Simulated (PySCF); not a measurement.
C6H7OS (doublet state).
Structure used (GFN2-xTB), in Å, numbered top down from 1:
```xyz
15
C6H7OS angstrom
C      2.631   -0.325    0.856
C      1.947   -0.378   -0.129
C      1.173   -0.534   -1.341
O      1.565   -1.265   -2.254
C     -0.059    0.177   -1.388
C     -0.594    1.005   -0.296
C     -1.763    0.308    0.438
S     -1.197   -1.040    1.517
H      3.218   -0.256    1.725
H     -0.672    0.024   -2.265
H      0.185    1.244    0.431
H     -1.003    1.933   -0.709
H     -2.259    1.011    1.106
H     -2.485   -0.090   -0.274
H     -0.692   -1.805    0.550
```

The hyperfine couplings belong to this conformer and change with its torsions.

Identity: `C#CC(=O)[CH]CCS` [radical].

Computed with UKS B3LYP, pcH-1 on C H O S, non-relativistic, mean-field spin-orbit, GIAO in PySCF 2.14.0. The structure is a single GFN2-xTB conformer in the gas phase; no vibrational or solvent corrections. A GFN2-xTB geometry isn't a minimum of the functional, and hyperfine couplings can be far from their values at a DFT geometry. No stability test was run, so a lower SCF solution isn't excluded.

Principal values of hyperfine tensors in MHz (contact, dipolar and spin–orbit terms together), for some of the nuclei:

```
atom  isotope       A1      A2      A3
 H12       1H    64.68   65.88   76.41
  C7      13C    63.55   63.90   78.13
  C5      13C     2.66    3.07  184.78
 H10       1H   -74.26  -50.02  -18.62
  C3      13C   -55.23  -37.34  -30.99
  O4      17O  -124.99   27.86   30.38
 H11       1H     3.38    3.70   13.98
 H13       1H     2.48    3.79   10.10
```

**Question.** Give the isotropic coupling of each nucleus in MHz and in mT (g = 2.0056), and the anisotropic part.

**Answer.** a_iso is a third of the trace, T = A − a_iso, and a(mT) = a(MHz)/(g × 13.996). The tensors hold a spin–orbit part: the run splits a_iso into a_FC + a_SO, and T includes its anisotropic share.

```csv
atom,a_iso (MHz),a_FC,a_SO,a_iso (mT),T1,T2,T3
H12,68.99,68.99,0.00,2.458,-4.31,-3.11,7.42
C7,68.52,68.53,0.00,2.441,-4.98,-4.63,9.60
C5,63.50,63.70,-0.20,2.262,-60.84,-60.43,121.27
H10,-47.63,-47.62,-0.01,-1.697,-26.63,-2.38,29.01
C3,-41.19,-41.26,0.08,-1.467,-14.04,3.85,10.20
O4,-22.25,-21.55,-0.70,-0.793,-102.74,50.11,52.63
H11,7.02,7.02,0.00,0.250,-3.64,-3.32,6.96
H13,5.46,5.45,0.00,0.194,-2.98,-1.67,4.64
```

**Question.** What spin density at the nucleus of C7 lies behind its contact coupling (g_N = 1.40482)?

**Answer.** a_FC = (2μ0/3) gₑ μB g_N μN ρ(0)/(2S·h) = 800.24 MHz × g_N × ρ(0)/(2S), with ρ in bohr⁻³. With a_FC = 68.53 MHz and 2S = 1, ρ(0) = 0.06096 bohr⁻³.

**Question.** C6 (13C, g_N = 1.40482) isn't in the table. Its spin density at the nucleus is -0.02218 bohr⁻³. What is its contact coupling?

**Answer.** By the same relation, a_FC = -24.9 MHz. Its full tensor has the principal values -27.28, -24.06, -23.44 MHz.

**Question.** Name the largest traceless tensor T of the table and describe it.

**Answer.** C5: -60.8, -60.4, 121.3 MHz (the dipolar term alone has -60.6, -60.5, 121.1), axial, in the ratio −1:−1:+2, the form that spin in one p orbital centred on that nucleus gives.

**Question.** In a single crystal, with the field along each principal axis of the tensor of H12 in turn, what first-order splitting does this nucleus give (isotropic g, quadrupole terms neglected)?

**Answer.** 2 lines (I = 1/2), spaced by |A_i|/(g × 13.996): 2.30, 2.35, 2.72 mT along the axes of A1, A2 and A3.

The PySCF run behind this (15 atoms in its input) took 95 s on one thread of Arm Neoverse V1, with a peak memory of 0.97 GiB. The host was shared, so the time is rough.
